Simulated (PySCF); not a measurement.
C4H6ClF, SMILES Cl/C=C(/CC)F. Heavy atoms are numbered as in [CH3:1][CH2:2]/[C:3]([F:4])=[CH:5]/[Cl:6]. Hydrogens are named by the atom that carries them.

Geometry optimised at ωB97X-D3(BJ)/def2-SVP. The structure was generated by enumeration; whether it is a known compound was not checked. One conformer was computed; it need not be the lowest.

Method: PySCF with HF/def2-TZVP.

ESP charges are fitted to the potential on shells at 1.4 to 2.0 van der Waals radii. Atomic charges (e), one atom of each kind:

```json
[
 {"atom": "C1 (CH3)", "Mulliken": "-0.32", "IAO": "-0.36", "Löwdin": "-0.28", "ESP fit": "-0.18", "meta-Löwdin": "-0.27"},
 {"atom": "C2 (CH2)", "Mulliken": "-0.12", "IAO": "-0.22", "Löwdin": "-0.23", "ESP fit": "-0.04", "meta-Löwdin": "-0.16"},
 {"atom": "C3", "Mulliken": "0.21", "IAO": "0.36", "Löwdin": "-0.29", "ESP fit": "0.32", "meta-Löwdin": "0.35"},
 {"atom": "F4", "Mulliken": "-0.27", "IAO": "-0.32", "Löwdin": "0.15", "ESP fit": "-0.18", "meta-Löwdin": "-0.32"},
 {"atom": "C5 (CH)", "Mulliken": "-0.12", "IAO": "-0.23", "Löwdin": "-0.46", "ESP fit": "-0.41", "meta-Löwdin": "-0.18"},
 {"atom": "Cl6", "Mulliken": "-0.10", "IAO": "-0.04", "Löwdin": "0.35", "ESP fit": "-0.04", "meta-Löwdin": "-0.06"},
 {"atom": "H on C1", "Mulliken": "0.12", "IAO": "0.13", "Löwdin": "0.12", "ESP fit": "0.07", "meta-Löwdin": "0.10"},
 {"atom": "H on C2", "Mulliken": "0.10", "IAO": "0.13", "Löwdin": "0.14", "ESP fit": "0.06", "meta-Löwdin": "0.10"},
 {"atom": "H on C5", "Mulliken": "0.16", "IAO": "0.16", "Löwdin": "0.13", "ESP fit": "0.24", "meta-Löwdin": "0.14"}
]
```

Give the Mayer and Wiberg (Löwdin basis) orders of the bonds. (The exact figures need the calculation; the answer reports its results.)


| bond | Mayer | Wiberg |
|---|---|---|
| C1–C2 | 0.96 | 1.26 |
| C2–C3 | 1.00 | 1.19 |
| C3–F4 | 0.95 | 1.66 |
| C3–C5 | 1.93 | 2.02 |
| C5–Cl6 | 1.05 | 1.70 |
